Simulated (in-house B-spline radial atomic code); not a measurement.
One electron outside the [Ar] 3d10 core: Ds LXXXII (Ds81+)

Computed with an all-electron radial atomic-structure program (B-spline basis), no-pair Dirac-Coulomb Hamiltonian, finite nucleus. Rungs: frozen-core Dirac-Hartree-Fock (DHF); Brueckner orbitals from the second-order correlation potential; the same with the Coulomb interaction screened by the core and the hole-particle interaction summed; Breit and QED terms from differences of relaxed Dirac-Fock atoms, where computed. Partial waves beyond l = 6 are extrapolated. The tables show a selection of states; those near core-excited levels, with erratic corrections or far from their DHF start are never shown.

Command:
```bash
python run_mb.py task.json out
```
Settings (nuclear radius in fm, box in bohr, cutoff in hartree):
```
basis_form          2
Z                   110
core_configuration  [Ar] 3d10
rms_radius          6.05221
mass_number         282
speed_of_light      137.036
box_radius          2.576
lmax                6
intervals           56
virtual_cutoff      24200.0
```

Cost of the run: 110 s on 1 thread of Arm Neoverse N1, on a shared host.

Removal energies (eV):

| state | DHF | second order | screened | Breit + QED | final |
| --- | --- | --- | --- | --- | --- |
| 4s1/2 | 7772.44 | 7775.01 | 7774.92 | -18.8 | 7756.11 |
| 4p1/2 | 7570.37 | 7573.27 | 7573.17 | -19 | 7554.19 |
| 4p3/2 | 6681.23 | 6683.21 | 6683.15 | -9.16 | 6673.99 |
| 4d3/2 | 6399.72 | ? | ? | ? | ? |
| 4d5/2 | 6236.45 | 6238.62 | 6238.56 | -4.73 | 6233.83 |
| 4f5/2 | 5952.79 | ? | ? | ? | ? |
| 4f7/2 | 5899.53 | 5901.56 | 5901.52 | - | - |
| 5s1/2 | 4664.86 | 4666.24 | 4666.17 | -8.53 | 4657.64 |
| 5p1/2 | 4565.99 | 4567.53 | 4567.46 | -8.65 | 4558.8 |

Problem. What does correlation do to 4d3/2?

Solution. It adds 2.498 eV to the removal energy in second order and 2.421 eV with screening; Breit and QED add -6.81 eV, for a final 6395.33 eV.

Problem. What does correlation do to 4f5/2?

Solution. It adds 2.268 eV to the removal energy in second order and 2.222 eV with screening, giving 5955.01 eV before Breit and QED terms, which weren't computed for this state.

Problem. How does the lowest state compare with the NIST ionisation energy?

Solution. 4s1/2 is bound by 7756.1 eV, without recoil; NIST lists 7750 ± 160 eV (tabulated theory), a difference of +6.1 eV.

Electric-dipole lines from 4s1/2 (reduced matrix elements in atomic units, length form, static core polarisation, sign of DHF taken positive):

```tsv
upper	DHF	+ core polarisation	+ Brueckner	λ (nm)	A (s⁻¹)
4p1/2	0.1721	0.168	0.1679	6.14	1.23e+11
```

Magnetic hyperfine constants per unit nuclear g factor (MHz, nucleus as a uniformly magnetised ball; they apply to isotopes with nuclear spin):

```json
{"state": "4s1/2", "DHF": "1.939e+07", "+ core polarisation": "1.987e+07", "+ Brueckner": "1.989e+07"}
{"state": "4p1/2", "DHF": "8.226e+06", "+ core polarisation": "8.433e+06", "+ Brueckner": "8.446e+06"}
{"state": "4p3/2", "DHF": "301100", "+ core polarisation": "315700", "+ Brueckner": "316200"}
{"state": "5s1/2", "DHF": "9.044e+06", "+ core polarisation": "9.245e+06", "+ Brueckner": "9.252e+06"}
{"state": "5p1/2", "DHF": "3.882e+06", "+ core polarisation": "3.968e+06", "+ Brueckner": "3.971e+06"}
```
